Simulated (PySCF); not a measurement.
C₂H₁₀N₂Si₂. Atoms are numbered in the order given.

```xyz
16

C      0.5344    -1.0918     1.7045
C     -0.0239    -0.3257     0.5272
N      0.6455     0.1238    -0.4611
Si     2.3344     0.1025    -0.9216
Si    -1.9178     0.0071     0.4619
N     -2.0927     1.1315    -0.8279
H      0.0086    -2.0567     1.8079
H      0.3408    -0.5323     2.6357
H      1.6145    -1.2798     1.6179
H      2.7659     1.5225    -1.0470
H      2.4091    -0.5547    -2.2563
H      3.2898    -0.5981    -0.0020
H     -2.3746     0.5342     1.7848
H     -2.6072    -1.3151     0.2861
H     -1.2594     1.1923    -1.4132
H     -2.9521     1.2725    -1.3456
```
Charge 0, spin multiplicity 1.

Geometry: B3LYP-D3(BJ)/def2-SVP. The structure was generated by enumeration; whether it is a known compound was not checked. One conformer was computed; it need not be the lowest.

Computed with PBE/def2-TZVP run with PySCF.

ESP charges are fitted to the potential on shells at 1.4 to 2.0 van der Waals radii. Atomic charges (e):

| atom | Löwdin | meta-Löwdin | IAO | Mulliken | ESP fit |
|---|---|---|---|---|---|
| C1 | -0.30 | -0.38 | -0.47 | -0.34 | -0.53 |
| C2 | -0.35 | 0.00 | -0.03 | 0.07 | 0.37 |
| N3 | 0.01 | -0.45 | -0.52 | -0.29 | -0.38 |
| Si4 | 0.16 | 0.52 | 0.67 | 0.18 | 0.27 |
| Si5 | 0.20 | 0.66 | 0.83 | 0.30 | 0.43 |
| N6 | -0.26 | -0.72 | -0.85 | -0.57 | -0.91 |
| H7 | 0.14 | 0.14 | 0.16 | 0.13 | 0.14 |
| H8 | 0.14 | 0.14 | 0.17 | 0.14 | 0.14 |
| H9 | 0.13 | 0.13 | 0.16 | 0.13 | 0.17 |
| H10 | -0.03 | -0.08 | -0.11 | -0.02 | -0.04 |
| H11 | -0.03 | -0.08 | -0.11 | -0.03 | -0.06 |
| H12 | -0.05 | -0.12 | -0.15 | -0.05 | -0.08 |
| H13 | -0.03 | -0.11 | -0.14 | -0.05 | -0.10 |
| H14 | -0.04 | -0.12 | -0.15 | -0.06 | -0.13 |
| H15 | 0.16 | 0.24 | 0.27 | 0.23 | 0.30 |
| H16 | 0.15 | 0.24 | 0.27 | 0.22 | 0.40 |

Computed Mayer and Wiberg (Löwdin basis) orders of the bonds:
```csv
bond,Mayer,Wiberg
C1–C2,0.95,1.30
C2–N3,1.81,2.21
N3–Si4,1.15,1.39
C2–Si5,0.95,0.99
Si5–N6,1.23,1.58
C1–H7,0.94,0.88
C1–H8,0.94,0.88
C1–H9,0.95,0.89
Si4–H10,0.94,0.95
Si4–H11,0.94,0.95
Si4–H12,0.90,0.95
Si5–H13,0.91,0.92
Si5–H14,0.89,0.91
N6–H15,0.89,0.92
N6–H16,0.92,0.96
```
